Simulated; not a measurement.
Input:

Input:
```yaml
crystal:
  periodic: [false, false, false]
  atoms:
    - {symbol: F, position_ang: [1.00312475, -0.21259832, 1.66046507]}
    - {symbol: C, position_ang: [0.82365139, -0.30798279, 0.44756352]}
    - {symbol: C, position_ang: [-0.29770210, 0.08564303, -0.33800353]}
    - {symbol: F, position_ang: [-0.23531034, 1.15498915, -1.00873377]}
    - {symbol: F, position_ang: [-1.11844727, -0.79416432, -0.72477130]}
basis:
  gaussian:
    orbitals: def2-TZVPD
hamiltonian:
  xc: {name: BLYP}
total_charge: 1
output: {forces: true}
```

Q: Predict the final energy.

A: -375.36867 Eh (BLYP/def2-TZVPD). The basis has 194 functions.
